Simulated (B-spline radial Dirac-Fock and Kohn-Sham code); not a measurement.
# Ra: non-radiative channels of the N5 vacancy

System: the free radium atom, [Rn] 7s2.

Input file task.json (cfg lists n, l and occupation; rrms is the nuclear radius in fm):

```json
{"items": [{
  "Z": 88,
  "q": 0,
  "cfg": [[1, 0, 2], [2, 0, 2], [2, 1, 6], [3, 0, 2], [3, 1, 6], [3, 2, 10], [4, 0, 2], [4, 1, 6], [4, 2, 10], [4, 3, 14], [5, 0, 2], [5, 1, 6], [5, 2, 10], [6, 0, 2], [6, 1, 6], [7, 0, 2]],
  "A": 226,
  "rrms": 5.7211,
  "do": ["binding", "quiet", "decay"],
  "holes": ["K", "L1", "L2", "L3", "M1", "M2", "M3", "M4", "M5", "N1", "N2", "N3", "N4", "N5", "N6", "N7"]
}]}
```

Command: `python xray_run.py task.json out`

These are calculated numbers from an atomic code on a B-spline grid; the model is one-electron (LDA, Dirac) transition rates at Dirac-Fock energies. Kinetic energies are configuration averages from the vacuum level; the two-hole energies are estimated from single-hole states.

```
transition  kinetic energy (eV)  width (meV)  share (%)
   N5-N7N7                 7.99          149        2.4
   N5-N6O1                32.92         81.9        1.3
   N5-N7O1                40.90          734       11.7
   N5-N6O2                92.25         53.2        0.8
   N5-N7O2               100.00          776       12.3
   N5-N6O3                132.6          103        1.6
   N5-N7O3                140.7          744       11.8
   N5-O1O3                166.5         23.5        0.4
   N5-N6O4                222.7         44.9        0.7
   N5-O2O3                223.4         24.3        0.4
   N5-N6O5                228.5          666       10.6
   N5-N7O4                230.4          675       10.7
   N5-N7O5                236.6         1240       19.8
   N5-O1O4                253.8         20.1        0.3
   N5-O1O5                259.6         89.6        1.4
   N5-N7P1                274.4          134        2.1
   N5-N7P2                293.3          113        1.8
   N5-N7P3                300.2          103        1.6
   N5-O2O5                317.7         69.6        1.1
   N5-N7Q1                318.9         19.2        0.3
   N5-O3O5                358.4         94.0        1.5
   N5-O4O5                445.6         88.1        1.4
   N5-O5O5                451.5         98.5        1.6
```

Coster-Kronig rates are the weakest part of this model and often come out 1.5 to 2.5 times too large. The listed channels hold 98 % of the non-radiative rate. Summed by principal shells, of 6.28 eV in all: NNO 81.5 %, NOO 8.9 %, NNP 6.1 %, NNN 2.4 %, NOP 0.8 %, NNQ 0.3 %.
